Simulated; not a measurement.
Geometry (Å), basis def2-TZVPPD:
```xyz
2

Tl     0.00000     0.00000    -1.35234
I      0.00000     0.00000     2.06678
```

Output of a run of the program:

```
Functional definition: HF
integrals: 0.05 GiB planned
469 factors; integrals over basis functions are off by at most 5.5e-1 eV
400 factors; integrals over basis functions are off by at most 5.5e-1 eV
mean field: 0.30 GiB planned
mean field evaluation 1: about -12730.6400 eV, gradient 1.8e1 eV
mean field evaluation 2: about -12733.5709 eV, gradient 1.3e1 eV
mean field evaluation 4: about -12734.4887 eV, gradient 1.3e0 eV
mean field evaluation 8: about -12734.5227 eV, gradient 8.5e-7 eV
mean field evaluation 16: about -12734.8455 eV, gradient 1.1e-1 eV
mean field evaluation 32: about -12734.8465 eV, gradient 1.4e-2 eV
mean field -12734.84652317 eV, -467.9969777373 hartree, gradient 2.3e-6 eV, S^2 0.760361; 10 other end points of the search recorded, 0 dependent functions left out
18 core orbitals not correlated, not the lowest: weight in the atoms' cores, before any rotation towards them, 0.839 or more for the frozen orbitals, at most 0.161 for the correlated occupied ones
reference -12734.84652317 eV, -467.9969777373 hartree; 5, 4 occupied and 92, 93 virtual orbitals, 400 factors
second order -3.76690378 eV of doubles, -0.00000000 eV of singles
Total energy: -12738.61342695 eV, -468.1354088980 hartree
```

Question: Write an input that produces this run.

Answer: One answer among several that fit: 
Input:
```yaml
crystal:
  periodic: [false, false, false]
  atoms:
    - {symbol: Tl, position_ang: [-0.00000000, -0.00000000, -1.35233612]}
    - {symbol: I, position_ang: [0.00000000, 0.00000000, 2.06677785]}
basis:
  gaussian:
    orbitals: def2-TZVPPD.json
    fitting: {mean_field: def2-universal-jkfit, correlation: def2-TZVPPD-RIFIT.json}
total_charge: 1
magnetization: {spin_polarized: true, initial_magnetization: 1}
correlation: {method: mp2, electrons: outside_noble_gas}
```
A basis named .json is the Basis Set Exchange file of that set.
